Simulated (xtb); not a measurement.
xtb was given this input:
```
$ xtb mol.xyz --gfn 1 --chrg -1 --json

# file mol.xyz
5

C     -0.18310410     1.16138186     0.01505557
S     -0.04796709    -0.56372168    -0.01148952
H      1.29602576    -1.14309776     0.01927862
H      0.25755768     1.58118756     0.93632275
H      0.31251462     1.61316597    -0.86210237
```

**Question.** What is the computed HOMO-LUMO gap (GFN1-xTB in xtb)?

**Answer.** 4.94 eV

**Question.** What partial charges in atom order does GFN1-xTB give?

**Answer.** C1 -0.44, S2 -0.31, H3 -0.09, H4 -0.08, H5 -0.08

**Question.** Estimate the total energy that GFN1-xTB returns for this input.

**Answer.** -7.5262 Eh
